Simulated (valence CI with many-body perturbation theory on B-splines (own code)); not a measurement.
## Rn36+: E2, M1 decay

Method: configuration interaction combined with many-body perturbation theory (CI+MBPT): four valence electrons over a frozen Dirac-Fock core [Kr] 4d10, a basis of 8 s, 8 p, 9 d, 9 f, 6 g, 3 h, 2 i functions for each j, with the one-electron correlation potential Σ1 (screened to all orders), the two-electron term Σ2, the three-electron term Σ3, Breit, model QED; selected single and double excitations, second order for the rest, scaled by the run's own slope (own B-spline code, finite nucleus).

No measured spectrum was set against this ion. As an estimate, large intervals hold to a few tenths of a per cent, small ones and those within an open d or f shell to about a per cent. Core correlation moves these levels by up to 6600 cm⁻¹, and in measured spectra 5 to 20 % of such shifts remained as error; rates that hang on mixing are uncertain with them. Only levels of the ground parity were solved; by the run's estimate the other parity begins above the list, which can be wrong where configurations are misplaced.

Lines 1 to 50 of 120 in falling wavelength, among levels below 266640 cm⁻¹, chosen from the decays that carry over 1 % of a level's rate. Wavelengths and rates use the calculated energies. Electric multipoles are in the length gauge, E1 and E2 with the static RPA response of the core. S is in atomic units (e²a₀⁴ for E2 and M2, e²a₀⁶ for E3), for M1 in squared Bohr magnetons. Weak lines are less certain than strong ones. Lines between different terms over intervals too small for the method are left out, as are lines whose strength nearly cancels. Where a level lies close to another of its J and parity, the split of strength between their lines is uncertain.

Levels are named by their leading jj configuration (3d3/2^4 stands for four electrons in 3d with j = 3/2), which in mixed levels can hold well under half, so a name can repeat and another be missing. Letters in brackets count levels of one name in rising energy.

| λ vac (Å) | Upper | Lower | Type | A (s⁻¹) | S (a.u.) |
| --- | --- | --- | --- | --- | --- |
| 13150 | (4f5/2^3 4f7/2) J=8 | (4f5/2^3 4f7/2) J=7 | M1 | 5.89e+00 | 8.45e+00 |
| 8559 | (4f5/2^3 4f7/2) J=2 [b] | (4f5/2^3 4f7/2) J=3 [a] | M1 | 1.53e+01 | 1.77e+00 |
| 8393 | (4f5/2^3 4f7/2) J=7 | (4f5/2^3 4f7/2) J=6 [a] | M1 | 4.47e+01 | 1.47e+01 |
| 7880 | (4f5/2^2 4f7/2^2) J=0 [a] | (4f5/2^2 4f7/2^2) J=1 | M1 | 6.77e+01 | 1.23e+00 |
| 7262 | (4f5/2^3 4f7/2) J=2 [a] | (4f5/2^3 4f7/2) J=1 [a] | M1 | 3.56e+01 | 2.53e+00 |
| 6487 | (4f5/2^3 4f7/2) J=3 [a] | (4f5/2^3 4f7/2) J=4 [a] | M1 | 7.48e+01 | 5.30e+00 |
| 4538 | (4f5/2^2 4f7/2^2) J=6 [b] | (4f5/2^2 4f7/2^2) J=5 [b] | M1 | 5.22e+01 | 2.35e+00 |
| 4416 | (4f5/2^3 4f7/2) J=2 [b] | (4f5/2^3 4f7/2) J=1 [a] | M1 | 5.10e+01 | 8.14e-01 |
| 4011 | (4f5/2^2 4f7/2^2) J=0 [a] | (4f5/2^3 4f7/2) J=1 [b] | M1 | 1.01e+02 | 2.41e-01 |
| 3730 | (4f5/2^2 4f7/2^2) J=5 [c] | (4f5/2^2 4f7/2^2) J=4 [a] | M1 | 5.24e+02 | 1.11e+01 |
| 3619 | (4f5/2^2 4f7/2^2) J=2 [c] | (4f5/2^3 4f7/2) J=1 [b] | M1 | 2.52e+02 | 2.21e+00 |
| 3557 | (4f5/2^3 4f7/2) J=6 [a] | (4f5/2^3 4f7/2) J=5 [a] | M1 | 9.22e+02 | 2.00e+01 |
| 3459 | (4f5/2^2 4f7/2^2) J=9 | (4f5/2^2 4f7/2^2) J=8 [a] | M1 | 2.16e+02 | 6.31e+00 |
| 3448 | (4f5/2^3 4f7/2) J=4 [a] | (4f5/2^3 4f7/2) J=5 [a] | M1 | 2.04e+02 | 2.79e+00 |
| 3382 | (4f5/2^2 4f7/2^2) J=5 [a] | (4f5/2^3 4f7/2) J=4 [b] | M1 | 3.76e+02 | 5.93e+00 |
| 3078 | (4f5/2^2 4f7/2^2) J=5 [b] | (4f5/2^3 4f7/2) J=4 [b] | M1 | 3.27e+02 | 3.89e+00 |
| 3003 | (4f5/2^4) J=0 | (4f5/2^3 4f7/2) J=1 [a] | M1 | 8.59e-01 | 8.63e-04 |
| 2827 | (4f5/2^3 4f7/2) J=4 [b] | (4f5/2^3 4f7/2) J=3 [b] | M1 | 9.77e+02 | 7.36e+00 |
| 2747 | (4f5/2^2 4f7/2^2) J=5 [a] | (4f5/2^2 4f7/2^2) J=6 [a] | M1 | 1.05e+02 | 8.89e-01 |
| 2572 | (4f5/2^2 4f7/2^2) J=8 [b] | (4f5/2^2 4f7/2^2) J=7 [a] | M1 | 5.89e+02 | 6.32e+00 |
| 2543 | (4f5/2^2 4f7/2^2) J=5 [b] | (4f5/2^2 4f7/2^2) J=6 [a] | M1 | 8.01e+01 | 5.37e-01 |
| 2514 | (4f5/2^2 4f7/2^2) J=3 [b] | (4f5/2^3 4f7/2) J=4 [b] | M1 | 1.90e+02 | 7.82e-01 |
| 2405 | (4f5/2^3 4f7/2) J=5 [b] | (4f5/2^3 4f7/2) J=4 [a] | M1 | 9.15e+02 | 5.19e+00 |
| 2362 | (4f5/2^4) J=2 | (4f5/2^4) J=4 | E2 | 3.28e-02 | 1.08e-02 |
| 2355 | (4f5/2^3 4f7/2) J=5 [b] | (4f5/2^3 4f7/2) J=6 [a] | M1 | 1.98e+02 | 1.06e+00 |
| 2354 | (4f5/2^3 4f7/2) J=4 [b] | (4f5/2^3 4f7/2) J=3 [a] | M1 | 6.51e+02 | 2.83e+00 |
| 2336 | (4f5/2^3 4f7/2) J=1 [a] | (4f5/2^4) J=2 | M1 | 2.08e+03 | 2.96e+00 |
| 2330 | (4f5/2^3 4f7/2) J=4 [c] | (4f5/2^3 4f7/2) J=5 [b] | M1 | 2.47e+02 | 1.04e+00 |
| 2276 | (4f5/2^3 4f7/2) J=1 [b] | (4f5/2^4) J=0 | M1 | 2.65e+03 | 3.47e+00 |
| 2060 | (4f5/2^2 4f7/2^2) J=4 [b] | (4f5/2^3 4f7/2) J=4 [b] | M1 | 4.72e+02 | 1.38e+00 |
| 2049 | (4f5/2^2 4f7/2^2) J=5 [b] | (4f5/2^3 4f7/2) J=5 [b] | M1 | 1.92e+03 | 6.74e+00 |
| 1935 | (4f5/2^3 4f7/2) J=5 [a] | (4f5/2^4) J=4 | M1 | 6.17e+03 | 1.82e+01 |
| 1930 | (4f5/2^2 4f7/2^2) J=7 [a] | (4f5/2^3 4f7/2) J=7 | M1 | 2.48e+03 | 9.92e+00 |
| 1925 | (4f5/2^2 4f7/2^2) J=6 [a] | (4f5/2^3 4f7/2) J=6 [a] | M1 | 1.29e+03 | 4.43e+00 |
| 1870 | (4f5/2^3 4f7/2) J=6 [b] | (4f5/2^3 4f7/2) J=5 [b] | M1 | 5.40e+02 | 1.70e+00 |
| 1864 | (4f5/2^2 4f7/2^2) J=8 [a] | (4f5/2^3 4f7/2) J=8 | M1 | 3.88e+03 | 1.58e+01 |
| 1860 | (4f5/2^3 4f7/2) J=3 [a] | (4f5/2^4) J=2 | M1 | 9.17e+02 | 1.53e+00 |
| 1832 | (4f5/2^3 4f7/2) J=1 [b] | (4f5/2^3 4f7/2) J=2 [b] | M1 | 2.82e+02 | 1.93e-01 |
| 1768 | (4f5/2^3 4f7/2) J=2 [a] | (4f5/2^4) J=2 | M1 | 2.51e+03 | 2.57e+00 |
| 1757 | (4f5/2^2 4f7/2^2) J=2 [a] | (4f5/2^3 4f7/2) J=2 [b] | M1 | 9.31e+02 | 9.35e-01 |
| 1738 | (4f5/2^2 4f7/2^2) J=4 [a] | (4f5/2^3 4f7/2) J=3 [b] | M1 | 2.99e+03 | 5.24e+00 |
| 1727 | (4f5/2^3 4f7/2) J=4 [b] | (4f5/2^3 4f7/2) J=4 [a] | M1 | 9.29e+02 | 1.60e+00 |
| 1692 | (4f5/2^2 4f7/2^2) J=3 [a] | (4f5/2^3 4f7/2) J=2 [b] | M1 | 3.85e+02 | 4.84e-01 |
| 1643 | (4f5/2^3 4f7/2) J=3 [b] | (4f5/2^4) J=2 | M1 | 5.79e+03 | 6.66e+00 |
| 1632 | (4f5/2^2 4f7/2^2) J=8 [a] | (4f5/2^3 4f7/2) J=7 | M1 | 1.98e+03 | 5.44e+00 |
| 1630 | (4f5/2^2 4f7/2^2) J=6 [b] | (4f5/2^2 4f7/2^2) J=6 [a] | M1 | 6.38e+02 | 1.33e+00 |
| 1626 | (4f5/2^2 4f7/2^2) J=2 [a] | (4f5/2^3 4f7/2) J=3 [b] | M1 | 1.86e+03 | 1.48e+00 |
| 1613 | (4f5/2^3 4f7/2) J=4 [c] | (4f5/2^3 4f7/2) J=3 [b] | M1 | 4.54e+02 | 6.37e-01 |
| 1576 | (4f5/2^2 4f7/2^2) J=2 [b] | (4f5/2^3 4f7/2) J=2 [b] | M1 | 4.21e+03 | 3.05e+00 |
| 1569 | (4f5/2^2 4f7/2^2) J=7 [a] | (4f5/2^3 4f7/2) J=6 [a] | M1 | 5.38e+03 | 1.16e+01 |

The run behind this took 4.4 min of wall time on one thread of Intel Xeon at 2.3 GHz. The host was shared with other jobs, which can slow a run.
